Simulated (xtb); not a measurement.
ethane (C₂H₆), singlet, from a rough starting geometry.

Input for xtb:
```
$ xtb mol.xyz --gfn 2 --opt vtight --json

# file mol.xyz
8

C      0.00748403     0.05799030     0.71944578
C     -0.03256175     0.03061243    -0.77780971
H     -0.04914535     1.03142580     1.15467799
H     -0.87056355    -0.48259979     1.15155544
H      0.86869532    -0.55447791     1.16817965
H      0.01416517    -0.96695693    -1.18479214
H     -0.91944678     0.53307798    -1.12757054
H      0.89627854     0.47637039    -1.15427206
```

**Question.** What is the computed HOMO-LUMO gap (GFN2-xTB run with xtb)?

**Answer.** 15.51 eV

**Question.** What dipole moment does GFN2-xTB give?

**Answer.** 0.00 D

**Question.** Give the total energy at the end of the optimisation at the level GFN2-xTB.

**Answer.** -7.3364 Eh
